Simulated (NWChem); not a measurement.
Molecule: C2H4O2Si; SMILES C1O[SiH2]OC=1

```xyz
9

C      0.0000    -0.6681     1.2804
C      0.0000     0.6681     1.2804
O      0.0000     1.2623     0.0201
Si     0.0000     0.0000    -1.1036
O      0.0000    -1.2623     0.0201
H      0.0000    -1.3429     2.1247
H      0.0000     1.3429     2.1247
H     -1.2153     0.0000    -1.9546
H      1.2153     0.0000    -1.9546
```
Atoms are numbered in this order, from 1.

Program: NWChem. Pople sets run with spherical d functions. All runs use the structure optimised with B3LYP/6-31G* (spherical d). Vzz is the largest principal value of the second derivative of the potential at the nucleus (NWChem prints the opposite sign); η is the asymmetry. Non-relativistic.

```csv
level,Vzz O5 (a.u.),η O5
PBE0/def2-SVP,1.459,0.43
PBE0/6-31G*,[?],0.45
CAM-B3LYP/def2-TZVP,1.505,0.39
```

Question: Some entries are withheld; supply them.

Answer: 
- PBE0/6-31G*, Vzz O5 (a.u.): 1.429
